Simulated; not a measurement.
Reactions of C2H9AlSi, SMILES `CC[SiH2][AlH2]`.

Isolated molecules relaxed with PBE0-D4/def2-TZVP; ΔE leaves out vibrations. CBS: MP2 limit from def2 TZ/QZ plus the TZ coupled-cluster correction, frozen cores. This one scheme is used for every species. DFT in def2-TZVPP. B3LYP here is the variant with VWN-RPA as its local correlation; programs differ in this. Elements past krypton have def2 core potentials. For Br, Ga, In, Sn outer-core shells are correlated without core-valence functions, which leaves a few kJ/mol of doubt a bond. Scalar relativity is left out up to krypton. One conformer a species, not always the lowest. Close contacts that the SMILES don't draw, and that count in the energies: Al···F 1.96 Å in `F[CH](F)[AlH2]`; Cl···Al 2.50 Å in `[CH3][Al]([CH3])[CH2]Cl`; Cl···Al 2.50 Å in `[CH3][Al]([AlH2])[CH2]Cl`; H···Al 1.96 Å in `[AlH2][SiH2][CH2][SnH3]`.

```
                                                                               reaction  CCSD(T)/CBS(def2) (eV)
                                `CC[SiH2][AlH2]` + `CBF` → `CC[SiH3]` + `C[B](F)[AlH2]`                       ?
                        `CC[SiH2][AlH2]` + `BCO[SiH3]` → `BCO[SiH2][AlH2]` + `CC[SiH3]`                       ?
                 `CC[SiH2][AlH2]` + `FC(F)[SiH3]` → `F[CH](F)[AlH2]` + `CC[SiH2][SiH3]`                   -0.06
                            `CC[SiH2][AlH2]` + `CC[Si]S` → `[AlH2][SiH2]S` + `CC[Si]CC`                    0.62
                                     `CC[SiH2][AlH2]` + CH₃SH → `CC[SiH2]SC` + `[AlH3]`                       ?
                    `CC[SiH2][AlH2]` + `[F][InH][Cl]` → `[AlH2][InH][Cl]` + `CC[SiH2]F`                   -1.35
`CC[SiH2][AlH2]` + `[CH3][Al]([CH3])[CH2]Cl` → `[CH3][Al]([AlH2])[CH2]Cl` + `CC[SiH2]C`                   -0.02
                       `CC[SiH2][AlH2]` + `[OH][GaH2]` → `[AlH2][O][GaH2]` + `CC[SiH3]`                   -1.61
                `CC[SiH2][AlH2]` + `C[Si](C)(F)Br` → `CC[SiH2]Br` + `C[Si](C)(F)[AlH2]`                    0.30
    `CC[SiH2][AlH2]` + `[SnH3][CH2][SnH3]` → `[AlH2][SiH2][CH2][SnH3]` + `C[CH2][SnH3]`                   -0.24
```

(1) Fill in the missing values. (Best estimate.)

Largest T1 diagnostic: 0.015, for `[F][InH][Cl]`.

Answers

(1) The calculation gave: `CC[SiH2][AlH2]` + `CBF` → `CC[SiH3]` + `C[B](F)[AlH2]`: +0.45 eV; `CC[SiH2][AlH2]` + `BCO[SiH3]` → `BCO[SiH2][AlH2]` + `CC[SiH3]`: +0.12 eV; `CC[SiH2][AlH2]` + CH₃SH → `CC[SiH2]SC` + `[AlH3]`: -0.63 eV.

Wall times of runs on species here (4 to 15 atoms): PBE0-D4/def2-TZVPP single point (29 runs), 0.35 to 9.5 s each on 2 to 4 threads, plus one NVIDIA H100 GPU for one of the runs; PBE0-D4/def2-TZVP relaxation (29 runs), 1.1 s to 3.5 min each on 2 to 4 threads, plus one NVIDIA H100 GPU for 3 of the runs; CCSD(T)/def2-TZVPP single point (29 runs), 0.85 s to 18 min each on 2 to 4 threads, plus one NVIDIA H100 GPU for 4 of the runs; PBE0-D4/def2-TZVP vibrational analysis (22 runs), 6 s to 6.9 min each on 2 to 4 threads, plus one NVIDIA H100 GPU for one of the runs. They ran on various AMD EPYC, Arm Neoverse and Intel Xeon processors (where recorded). Some hosts and some GPUs were shared, so the times are rough. The program was a development build.
